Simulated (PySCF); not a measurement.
Work out the structure from these simulated measurements.

Formula: C7H4NOP.

* Rotational structure: rotational constants A, B, C: 1.742, 1.017, 0.645 GHz [GFN2-xTB]
* NMR, other nuclei: isotropic shieldings of nuclei other than C and H, by class: -69 (1 N), -25 (1 O), 168 (1 P) ppm [GIAO PBE0/pcSseg-1]
* Dipole: 4.00 D [CAM-B3LYP/def2-SVPD]
* 1H NMR: chemical shifts (computed TMS as zero) by class: 3.82 (1 H), 2.84 (3 H) ppm [GIAO PBE0/pcSseg-1]
* Polarisability: 115.8 au [CAM-B3LYP/def2-SVPD]
* 13C NMR: chemical shifts (computed TMS as zero) by class: 210.7 (1 C), 147.9 (1 C), 143.4 (1 C), 115.3 (1 C), 105.6 (1 C), 78.2 (1 C), 22.1 (1 C) ppm [GIAO PBE0/pcSseg-1]

The electronic properties come from PySCF, for the isolated species, density fitting. Levels stand in brackets. Geometry: GFN2-xTB; no solvent, vibrations or thermal averaging. Each NMR value is the plain mean over a class of atoms that symmetry, rotation or inversion makes alike.

Task: Give a SMILES that accounts for the data.

Result: Numbering: `[CH:1]#[C:2][c:3]1[p:4][c:5]([CH3:6])[o:7][c:8]1[C:9]#[N:10]`. 7 carbons fall into 7 classes; from least to most shielded: substituted aromatic carbon [C5] (210.7 ppm), substituted aromatic carbon [C3] (147.9 ppm), substituted aromatic carbon [C8] (143.4 ppm), nitrile carbon [C9] (115.3 ppm), terminal alkyne carbon [C1] (105.6 ppm), alkyne carbon [C2] (78.2 ppm), benzylic-type carbon [C6] (22.1 ppm). Hydrogen classes from least to most shielded: 1 H on a terminal alkyne carbon, C1 (3.82 ppm), 3 H on a benzylic-type carbon, C6 (2.84 ppm). The other shieldings belong to: -69 ppm, nitrile nitrogen [N10]; -25 ppm, furan-type oxygen [O7]; 168 ppm, phosphorus bonded to 2 C [P4]. By its constants the optimised geometry is an asymmetric top. Structure: `C#CC1=C(C#N)OC(C)=P1`. Computed isomers that give other values at the same levels: `N#Cc1ccc(C=O)pc1` (13C chemical shifts (computed TMS as zero) by class: 196.9 (1 C), 176.1 (1 C), 174.8 (1 C), 143.6 (1 C), 139.5 (1 C), 125.5 (1 C), 124.3 (1 C) ppm); `C#Cc1cpcnc1C=O` (13C chemical shifts (computed TMS as zero) by class: 201.1 (1 C), 186.5 (1 C), 184.2 (1 C), 153.0 (1 C), 122.7 (1 C), 103.5 (1 C), 86.1 (1 C) ppm); `C#Cc1cncpc1C=O` (13C chemical shifts (computed TMS as zero) by class: 198.3 (1 C), 194.2 (1 C), 182.3 (1 C), 159.7 (1 C), 125.7 (1 C), 98.7 (1 C), 83.5 (1 C) ppm). The assignments are read from this structure; whether some other isomer fits the data as well wasn't checked.

Wall time of the runs with 14 atoms in the input: PBE0/pcSseg-1 NMR shielding (4 runs), 29 s to 2.1 min each; TDDFT CAM-B3LYP/def2-SVPD, 2.5 min. They ran on one thread of Arm Neoverse V2 (where recorded). Each time covers all that its run computed. Some hosts were shared, so the times are rough.
